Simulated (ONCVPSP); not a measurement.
## Pseudopotential generation for astatine: ONCV, PW91, scalar-relativistic.

Input for ONCVPSP 4.0.1:

```
# ATOM AND REFERENCE CONFIGURATION
# atsym  z   nc   nv     iexc    psfile
  At 85.00   12    3  -109134      upf
#
#   n    l    f
    1    0    2.00
    2    0    2.00
    2    1    6.00
    3    0    2.00
    3    1    6.00
    3    2   10.00
    4    0    2.00
    4    1    6.00
    4    2   10.00
    4    3   14.00
    5    0    2.00
    5    1    6.00
    5    2   10.00
    6    0    1.50
    6    1    5.50
#
# PSEUDOPOTENTIAL AND OPTIMIZATION
# lmax
    3
#
#   l,   rc,      ep,       ncon, nbas, qcut
    0    1.60    0.00    5    8    4.20
    1    1.75    0.00    4    7    4.60
    2    1.65    0.00    4    8   10.10
    3    1.60    0.26    3    8    7.40
#
# LOCAL POTENTIAL
# lloc, lpopt,  rc(5),   dvloc0
    0    5    1.60    0.00
#
# VANDERBILT-KLEINMAN-BYLANDER PROJECTORs
# l, nproj, debl
    0    0    3.10
    1    1    2.70
    2    3    4.00
    3    2    1.70
#
# MODEL CORE CHARGE
# icmod, fcfact, rcfact
    0    0.00    0.00
#
# LOG DERIVATIVE ANALYSIS
# epsh1, epsh2, depsh
   -3.00    5.00    0.02
#
# OUTPUT GRID
# rlmax, drl
    6.00    0.01
#
# TEST CONFIGURATIONS
# ncnf
    4
# nvcnf
#   n    l    f
    3
    5    2   10.00
    6    0    2.00
    6    1    5.00
#
    3
    5    2   10.00
    6    0    2.00
    6    1    4.00
#
    3
    5    2   10.00
    6    0    2.00
    6    1    3.00
#
    3
    5    2   10.00
    6    0    2.00
    6    1    4.50
#
```

Command:

```bash
oncvpsp.x < At.dat > At.out
```

Resulting log (shortened: citation, most of the input echo, consistency checks and plot data are left out):

```
ONCVPSP  (Optimized Norm-Conservinng Vanderbilt PSeudopotential)
scalar-relativistic version 4.0.1

#   n    l    f        energy (Ha)
    1    0    2.00    -3.5262069E+03
    2    0    2.00    -6.3928633E+02
    2    1    6.00    -5.4352999E+02
    3    0    2.00    -1.5600159E+02
    3    1    6.00    -1.2884654E+02
    3    2   10.00    -1.0246642E+02
    4    0    2.00    -3.6765763E+01
    4    1    6.00    -2.7876040E+01
    4    2   10.00    -1.7993872E+01
    4    3   14.00    -7.1829251E+00
    5    0    2.00    -6.8891859E+00
    5    1    6.00    -4.3260616E+00
    5    2   10.00    -1.4861940E+00
    6    0    1.50    -7.3234488E-01
    6    1    5.50    -2.5846521E-01

Reference configufation results
  iterations    23
  all-electron total energy (Ha)   -2.28696957D+04

Begin loop to  construct optimized pseudo wave functions
and semi-local pseudopoentials for all angular momenta

Calculating optimized projector #   1

 for l=   0

    Fraction of norm inside rc  0.303360
    Optimizing pswf for qcut=   4.21 a_B^-1,  ecut=   8.87 Ha
    Residual kinetic energy error=  1.80D-02 Ha
 ERROR pspot:  first pseudo wave function has node,          program will stop
 ERROR pspot: try changing psp parameters for this l
```

The run stopped because the optimised pseudo-wave of the first projector has a node, so the radial equation cannot be inverted for a potential.

The run took about 0.19 s on one core of a shared server CPU.
